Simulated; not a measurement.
Trend from Mg3+ to Ra3+: ionisation energy by Delta-SCF between NIST ground configurations, and size. All-electron calculation, scalar-relativistic Kohn-Sham, PBEsol, spin-unpolarised, spherical densities, point nucleus. Program: a radial shooting solver on a logarithmic mesh with Libxc functionals.

species      configuration  IE (eV)  NIST (eV)       kind  -e(HOMO) (eV)  outermost  <r> outermost (bohr)  r at 0.001 e/bohr^3 (bohr)
Mg3+          [He] 2s2 2p5   112.08     109.27  semi-emp.    96.052 (2p)         2s                 0.672                        2.04
Ca3+          [Ne] 3s2 3p5   68.353     67.273  semi-emp.    59.584 (3p)         3p                  1.21                        2.81
Sr3+     [Ar] 3d10 4s2 4p5   57.325     56.280  semi-emp.    50.168 (4p)         4p                  1.49                        3.15
Ba3+     [Kr] 4d10 5s2 5p5   48.042       47.0  semi-emp.    42.182 (5p)         5p                  1.83                        3.55
Ra3+              [Hg] 6p5   44.490         41     theory    39.098 (6p)         6p                  1.99                        3.72

Reference values: NIST Atomic Spectra Database (exp. = measured, semi-emp. = semi-empirical, theory = theoretical value adopted there). Spin polarisation and multiplet splitting are left out, so open shells lie too high by an amount that depends on their filling. Spin-orbit splitting is averaged out at the scalar-relativistic level.

Beside tabulated values, note that spin-unpolarised runs miss the spin-polarisation part of the exchange energy of open shells, and scalar-relativistic runs lack spin-orbit coupling.

Time and hardware: 10 timed runs behind this needed 0.06 to 0.22 s of wall time each (median 0.12 s), on one thread (processor not recorded).
